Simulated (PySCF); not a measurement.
## Spinor energies of Rf(102+) (rutherfordium, charge +102)

Start: 1s2. Calculated with PySCF 2.14 in an uncontracted even-tempered set (15 s from 52 bohr⁻², ratio 2.6; 13 p from 68 bohr⁻², ratio 2.6; 6 d from 70 bohr⁻², ratio 2.8; 3 f from 2900 bohr⁻², ratio 2.8): generalised Hartree-Fock with the X2C-1e Hamiltonian and a Gaussian nucleus; spin-orbit coupling (SO) screened by Boettger's factors.

```
spinor shell  electrons  ε, screened SO (eV)  weight of nominal j (screened SO)  rms radius, screened SO (bohr)
       1s1/2          2            -174893.2                              1.000                          0.0124
```

| quantity | screened SO |
| --- | --- |
| E (hartree) | -12952.26904 |
| M_J | 0 |
| ⟨J²⟩ | 0.000 |
| ⟨L²⟩ | 0.000 |
| ⟨S²⟩ | 0.000 |

Breit and QED terms are absent; they matter most for the inner s and p1/2 levels.

Densities and radii are taken from the X2C orbitals without a picture-change correction, which distorts them close to the nucleus.
